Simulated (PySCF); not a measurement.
CH3ClF2Si, SMILES C[Si](F)(F)Cl. Atoms are numbered in the order given.

```xyz
8

C      1.5131     1.2629     0.0000
Si    -0.0721     0.3236     0.0000
F     -0.9647     0.6955     1.2908
F     -0.9647     0.6955    -1.2908
Cl     0.2215    -1.7059     0.0000
H      2.1069     1.0135     0.8926
H      2.1069     1.0135    -0.8926
H      1.3166     2.3465     0.0000
```
Charge 0, spin multiplicity 1.

Geometry: B3LYP-D3(BJ)/def2-SVP.

Level of theory: PySCF with PBE/def2-TZVP.

ESP charges are fitted to the potential on shells at 1.4 to 2.0 van der Waals radii. Atomic charges (e):

| atom | Mulliken | meta-Löwdin | ESP fit | IAO | Löwdin |
|---|---|---|---|---|---|
| C1 | ___ | -0.64 | -0.69 | -0.79 | -0.44 |
| Si2 | ___ | 1.38 | 0.69 | 1.54 | -0.35 |
| F3 | -0.27 | -0.47 | -0.24 | -0.50 | 0.04 |
| F4 | -0.27 | -0.47 | -0.24 | -0.50 | 0.04 |
| Cl5 | ___ | -0.27 | -0.15 | -0.29 | 0.27 |
| H6 | 0.15 | 0.15 | 0.20 | 0.18 | 0.15 |
| H7 | 0.15 | 0.15 | 0.20 | 0.18 | 0.15 |
| H8 | 0.15 | 0.15 | 0.23 | 0.18 | 0.15 |

Complete the blanks. (An estimate is asked for; the answer gives what the named calculation found.)


- C1, Mulliken: -0.47
- Si2, Mulliken: 0.76
- Cl5, Mulliken: -0.20

Give the Mayer and Wiberg (Löwdin basis) orders of the bonds. (An estimate is asked for; the answer gives what the named calculation found.)


```
bond     Mayer  Wiberg
-------  -----  ------
C1–Si2    1.05    1.24
Si2–F3    1.16    1.73
Si2–F4    1.16    1.73
Si2–Cl5   1.21    1.85
C1–H6     0.93    0.89
C1–H7     0.93    0.89
C1–H8     0.93    0.89
```
